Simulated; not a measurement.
`[SiH3]N[SiH2][SeH]` + `FC1(S)C=N1` → `FC1([SeH])C=N1` + `[SiH3]N[SiH2]S`  (formal exchange of groups at the Se–Si bond)

Gas-phase electronic energies from the program, PBE0-D4/def2-TZVP geometries. CBS: MP2 limit from def2 TZ/QZ plus the TZ coupled-cluster correction, frozen cores. Functionals use def2-TZVPP. B3LYP here is the variant with VWN-RPA as its local correlation; programs differ in this. For Se outer-core shells are correlated without core-valence functions, which leaves a few kJ/mol of doubt a bond. Scalar relativity is left out up to krypton. Each species was taken in one conformer, which may not be the lowest.

```tsv
level	ΔE (kJ/mol)
PBE0-D4	6.3
B2PLYP	2.2
r2SCAN	4.4
B3LYP	2.3
HF/def2-TZVPP	4.8
MP2/def2-TZVPP	1.6
CCSD(T)/def2-TZVPP	1.7
HF/def2-QZVPP	4.7
```

(1) What does CCSD(T)/CBS give? (Estimate.)

Largest T1 diagnostic among the species: 0.012.

Results:

(1) The calculation gave: +5.5 kJ/mol. The listed levels differ from it by 0.8, -3.3, -1.1, -3.2, -0.7, -3.9, -3.8, -0.8 kJ/mol.

In def2-TZVPP, CCSD(T) changes the Hartree–Fock value by −3.1 kJ/mol (the triples alone add −0.2 kJ/mol) and MP2 changes it by −3.2 kJ/mol.

CCSD(T)/CBS has its own doubt, a few kJ/mol and more with outer-core shells, so smaller differences from it don't rank the levels.

Wall times of runs on species here (7 to 11 atoms): PBE0-D4/def2-TZVPP single point (4 runs), 2.3 to 4 s each; CCSD(T)/def2-TZVPP single point (4 runs), 94 s to 3.5 min each. They ran on 2 to 4 threads of Arm Neoverse V1 or Arm Neoverse V2. The hosts were shared, and the program was a development build.
